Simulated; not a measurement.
All-electron atom: the tin ion Sn+ in [Kr] 4d10 5s2 5p(up 0.75, down 0.25) (fractional occupations, a model configuration).

Calculated with a radial shooting solver on a logarithmic mesh with Libxc functionals: scalar-relativistic Kohn-Sham, r2SCAN, spin-polarised, spherical densities, finite nucleus; meta-GGA in the generalised Kohn-Sham scheme; Fermi nuclear charge, rms radius 4.6519 fm.

Energy parts (hartree):
total: -6177.62880
kinetic: 6449.93181
electron-nucleus: -14923.70498
Hartree: 2461.26801
exchange-correlation: -165.12363

Orbitals (lengths in bohr, moments of r in powers of bohr; r(max) is where P^2 peaks; r(90%) holds 90 % of the orbital's charge):
| orbital | occ. | eigenvalue (hartree) | <r> | r(max) | r(90%) | <1/r> |
|---|---|---|---|---|---|---|
| 1s up | 1 | -1068.495 | 0.02906 | 0.01878 | 0.0522 | 53.08 |
| 1s down | 1 | -1068.494 | 0.02906 | 0.01878 | 0.0522 | 53.08 |
| 2s up | 1 | -162.1281 | 0.1255 | 0.1060 | 0.194 | 12.13 |
| 2s down | 1 | -162.1282 | 0.1255 | 0.1060 | 0.194 | 12.13 |
| 2p up | 3 | -145.4634 | 0.1096 | 0.08496 | 0.178 | 11.65 |
| 2p down | 3 | -145.4631 | 0.1096 | 0.08496 | 0.178 | 11.65 |
| 3s up | 1 | -31.75746 | 0.3386 | 0.3071 | 0.498 | 4.316 |
| 3s down | 1 | -31.75718 | 0.3386 | 0.3071 | 0.498 | 4.316 |
| 3p up | 3 | -26.27192 | 0.3372 | 0.3007 | 0.506 | 4.102 |
| 3p down | 3 | -26.27154 | 0.3372 | 0.3007 | 0.506 | 4.102 |
| 3d up | 5 | -17.84407 | 0.3146 | 0.2515 | 0.495 | 3.864 |
| 3d down | 5 | -17.84370 | 0.3146 | 0.2515 | 0.495 | 3.864 |
| 4s up | 1 | -5.35000 | 0.8206 | 0.7467 | 1.19 | 1.686 |
| 4s down | 1 | -5.34912 | 0.8207 | 0.7468 | 1.19 | 1.686 |
| 4p up | 3 | -3.68663 | 0.8872 | 0.7891 | 1.30 | 1.532 |
| 4p down | 3 | -3.68591 | 0.8872 | 0.7892 | 1.30 | 1.532 |
| 4d up | 5 | -1.27260 | 1.096 | 0.8860 | 1.70 | 1.218 |
| 4d down | 5 | -1.27085 | 1.094 | 0.8860 | 1.70 | 1.220 |
| 5s up | 1 | -0.67517 | 2.330 | 2.002 | 3.43 | 0.5514 |
| 5s down | 1 | -0.65546 | 2.314 | 1.991 | 3.40 | 0.5563 |
| 5p up | 0.75 | -0.38621 | 2.869 | 2.421 | 4.26 | 0.4409 |
| 5p down | 0.25 | -0.36342 | 2.862 | 2.410 | 4.27 | 0.4434 |

The highest occupied level is 5p down at -9.889 eV. The spin density at the nucleus is -0.941 e/bohr^3 (1s -0.069, 2s 0.031, 3s 0.036, 4s 0.137, 5s -1.077). The density falls to 0.001 e/bohr^3 at r = 4.21 bohr. Summed over all electrons, <r^2> = 45.12 bohr^2, which gives a Langevin (diamagnetic) susceptibility term of -35.7 x 10^-6 cm^3/mol. Spin moment in Bohr magnetons: 0.5. The electron density at the nucleus is 1.965e+05 e/bohr^3 (large components only).

The calculation behind this took 0.2 s of wall time on one thread (processor not recorded).
